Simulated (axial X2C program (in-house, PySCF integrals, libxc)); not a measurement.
# LiRa: from the spin-free to the two-component result

Computed with an in-house relativistic program for diatomic molecules. Spin-free means the one-electron spin-free X2C Hamiltonian; two-component (2c) means X2C with spin–orbit coupling and atomic mean-field two-electron Coulomb and Gaunt terms, so the difference of the two also holds small scalar two-electron terms. Basis: Ra dyall-cv3z [15s17p11d7f1g], Li dyall-cv3z [7s8p2d] (cores contracted in-house); Gaussian nuclei, density fitting, unrestricted open shells. Masses: Ra 226.025 u, Li 7.016 u.

Spin-free state: M_S = 1/2, Λ = 0 (beyond evenly filled blocks: σα); fragments Ra + Li.

```csv
level,Re (Å),ωe (cm⁻¹),De (eV),μ (D)
PBE0,3.885,155.8,0.301,-1.32
HF,4.294,88.1,0.032,-2.22
r2SCAN,3.903,155.7,0.377,-1.30
```

Dipoles are positive if Li is the positive end.

Two-component determinant lowest at the distance of the search:

Ω = 1/2 (⟨Sz⟩ = 0.50, ⟨Lz⟩ = 0.00 at PBE0); fragments Ra + Li.

| level | Re (Å) | ωe (cm⁻¹) | De (eV) | μ (D) |
| --- | --- | --- | --- | --- |
| PBE0 | 3.863 | 158.2 | 0.309 | -1.22 |
| HF | 4.270 | 91.6 | 0.050 | -2.00 |
| r2SCAN | 3.886 | 157.3 | 0.383 | -1.23 |

From the two tables, how do the constants change at the PBE0 level (2c against spin-free)?

At the PBE0 level Re goes down by 0.022 Å and ωe goes up by 2.4 cm⁻¹; De changes by 0.008 eV.

Occupations by symmetry block were frozen at the best pattern of an incomplete PBE0 search. Dissociation energies refer to the lowest single-determinant-based atoms at the same level and basis. Density functionals use the spin component along the axis (collinear). The determinant is spin-polarised beyond a pure state at some levels (its spin-free form has ⟨S²⟩ too high), which makes Re and μ there less reliable.

Time and hardware: 6 timed runs behind this (inputs of 2 atoms) needed 8.6 to 20 s of wall time each (median 11 s), on one thread of Arm Neoverse V1. The hosts were shared with other jobs, which can slow a run.
